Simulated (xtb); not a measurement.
This singlet is an excited state, 1.06 eV above the relaxed triplet at the level frozen-core SC-NEVPT2@valence CASSCF/cc-pVTZ.

A geometry relaxed with xtb with GFN2-xTB, charge 0, multiplicity 1:

```xyz
3

N      1.1964     0.1567     0.0000
C     -0.0006     0.0040     0.0000
N     -1.1958    -0.1607     0.0000
```

Problem. Write the SMILES of this molecule.

Solution. `[N]C#N`
